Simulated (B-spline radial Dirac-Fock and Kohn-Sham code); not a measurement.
Internal conversion coefficients of Pu at 23.3 keV

Z = 94 (plutonium), transition energy 23.3 keV. These are calculated numbers from a radial finite-basis atomic code; the model is a Dirac-Hartree-Slater potential of the neutral atom with a Latter tail (no hole, which puts coefficients of high multipoles low close above an edge), finite nucleus with surface currents. The K shell is not open to conversion at this energy. Subshells that would emit electrons below 1 keV are left out.

Input of the calculation (task.json; shells as n, l, electrons):

```json
{"items": [{
  "Z": 94,
  "q": 0,
  "cfg": [[1, 0, 2], [2, 0, 2], [2, 1, 6], [3, 0, 2], [3, 1, 6], [3, 2, 10], [4, 0, 2], [4, 1, 6], [4, 2, 10], [4, 3, 14], [5, 0, 2], [5, 1, 6], [5, 2, 10], [5, 3, 6], [6, 0, 2], [6, 1, 6], [7, 0, 2]],
  "A": 244,
  "rrms": 5.8948,
  "do": "conversion",
  "gamma": [23.3],
  "edges": {"L2": 22266.0, "L3": 18057.0, "M1": 5933.0, "M2": 5547.0, "M3": 4563.0, "M4": 3970.0, "M5": 3775.0, "N1": 1559.0, "N2": 1380.0, "N3": 1123.0, "N4": 846.0, "N5": 798.0, "N6": 436.0, "N7": 424.0, "O1": 350.0, "O2": 283.0, "O3": 213.0, "O4": 113.0, "O5": 102.0}
}]}
```

Run with: `python xray2_run.py task.json out`

| subshell | electron energy (keV) | E1 | E3 | E4 | M4 | M5 |
| --- | --- | --- | --- | --- | --- | --- |
| L2 | 1.03 | 1.57 | 533000 | 5.35e+06 | 9170 | 4340 |
| L3 | 5.24 | 2.16 | 569000 | 1.10e+07 | 5.80e+08 | 1.21e+10 |
| M1 | 17.37 | 0.200 | 3030 | 81100 | 1.25e+07 | 3.21e+08 |
| M2 | 17.75 | 0.274 | 244000 | 1.19e+07 | 425000 | 1.05e+07 |
| M3 | 18.74 | 0.399 | 214000 | 9.39e+06 | 3.34e+08 | 1.96e+10 |
| M4 | 19.33 | 0.143 | 34600 | 2.23e+07 | 3.47e+06 | 2.27e+08 |
| M5 | 19.53 | 0.174 | 60500 | 2.62e+07 | 1.00e+08 | 2.06e+10 |
| N1 | 21.74 | 0.0579 | 1130 | 41300 | 5.07e+06 | 1.67e+08 |
| N2 | 21.92 | 0.0711 | 74600 | 4.38e+06 | 197000 | 6.32e+06 |
| N3 | 22.18 | 0.102 | 62800 | 3.14e+06 | 1.07e+08 | 7.32e+09 |
| N4 | 22.45 | 0.0367 | 10800 | 7.40e+06 | 1.30e+06 | 9.75e+07 |
| N5 | 22.50 | 0.0446 | 19100 | 8.65e+06 | 3.31e+07 | 7.38e+09 |
| N6 | 22.86 | 0.00278 | 37.0 | 28300 | 69100 | 1.58e+07 |
| N7 | 22.88 | 0.00333 | 21.3 | 73600 | 65100 | 1.54e+08 |
| total |  | 5.32 | 1.87e+06 | 1.16e+08 | 1.22e+09 | 7.19e+10 |

Task: For a pure E1 transition, what fraction of decays emits a photon?

Result: 1/(1 + α) = 0.158 with the total α = 5.32; the total includes the outer subshells that are not listed.
